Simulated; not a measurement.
# Abstraction of H: GaH2(NH2) + Si(OH)2(SiH3) → GaH(NH2) + SiH(OH)2(SiH3)

Species: GaH2(NH2), singlet; Si(OH)2(SiH3), doublet; GaH(NH2), doublet; SiH(OH)2(SiH3), singlet. A radical takes H: the energy is the difference in strength between the Ga–H bond broken and the Si–H bond made.

Shapes, held fixed at every level: PBE0-D4/def2-TZVP. Flexible molecules stand in one conformer, not always the lowest. Programs: an electronic-structure code. The zero-point and thermal change to 298 K, harmonic and unscaled (PBE0-D4/def2-TZVP), is +2.1 kJ/mol.

(1) Estimate ΔH(298 K) of this reaction.

Answers

(1) The highest level, CCSD(T)/def2-TZVPP, gives ΔH(298 K) = -35.7 kJ/mol; the levels span -39.3 to -28.8. The column of differences is taken from that level and isn't an error. No measured value is set beside it here. Open shells run unrestricted. Relativity is left out for Ga. Outer-core shells of Ga are correlated, in sets that cover them unevenly. Core time is wall time times threads, on shared x86 and Arm servers, and rough.

```csv
level,kind,ΔH(298 K) (kJ/mol),less CCSD(T)/def2-TZVPP,core time (sum over the molecules)
MP2/def2-TZVPP,perturbation theory,-38.3,-2.6,–
r2SCAN-D4/def2-TZVPP,meta-GGA,-28.8,+6.9,37 s
B3LYP-D4/def2-TZVPP,global hybrid,-32.2,+3.5,33 s
BHLYP-D4/def2-TZVPP,global hybrid,-37.6,-1.9,26 s
r2SCAN0-D4/def2-TZVPP,global hybrid,-32.5,+3.2,41 s
B2PLYP/def2-TZVPP,double hybrid,-35.0,+0.7,42 s
CCSD(T)/def2-SVP,coupled cluster or CI,-39.3,-3.6,30 s
CCSD(T)/def2-TZVPP,coupled cluster or CI,-35.7,0.0,7.3 min
```

Run times: 32 timed runs behind this (inputs of 5 to 10 atoms) took 0.45 s to 3.3 min of wall time each (median 4.2 s), on 2 to 4 threads of various AMD EPYC and Arm Neoverse processors, plus one NVIDIA H100 GPU for 3 of the runs. The hosts and some GPUs were shared with other jobs. The program was a development build.
